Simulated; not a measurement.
The numbers below are computed, except where a source is named.
Correlation energies from several functionals, in hartree. Species: Zr4+ [Kr]; Rh4+ [Kr] 4d5; Hf4+ [Xe] 4f14; Se4+ [Ar] 3d10 4s2; Cl2+ [Ne] 3s2 3p3. Code: a radial shooting solver on a logarithmic mesh with Libxc functionals. Model: non-relativistic Kohn-Sham, exchange-only PBE, spin-polarised, spherical densities, point nucleus. Every spin shell is full or empty, so the densities are truly spherical. Functionals are evaluated on that one density, not self-consistently.

functional     Zr4+     Rh4+     Hf4+     Se4+      Cl2+
PW92        -3.4733  -3.9643  -7.1709  -2.8612   -1.1947
PZ          -3.4716  -3.9556  -7.1753  -2.8584   -1.1886
Wigner      -1.9382  -2.1119  -3.7058  -1.6152  -0.70522
Chachiyo    -3.4268  -3.9069  -7.0920  -2.8216   -1.1707
PW91        -2.0171  -2.3415  -4.4718  -1.6294  -0.61141
AM05        -3.2169  -3.6877  -6.7437  -2.6414   -1.0830
OP (B88)    -1.7757  -2.0059  -3.6650  -1.4623  -0.57919
TPSS        -1.8571  -2.1589  -4.1568  -1.4978  -0.55909
r2SCAN      -1.8590  -2.1566  -4.2196  -1.5158  -0.55788
Tao-Mo      -1.7766  -2.0768  -4.0609  -1.4297  -0.50693

Time and hardware: 5 timed runs behind this needed 0.09 to 0.22 s of wall time each (median 0.15 s), on one thread (processor not recorded).
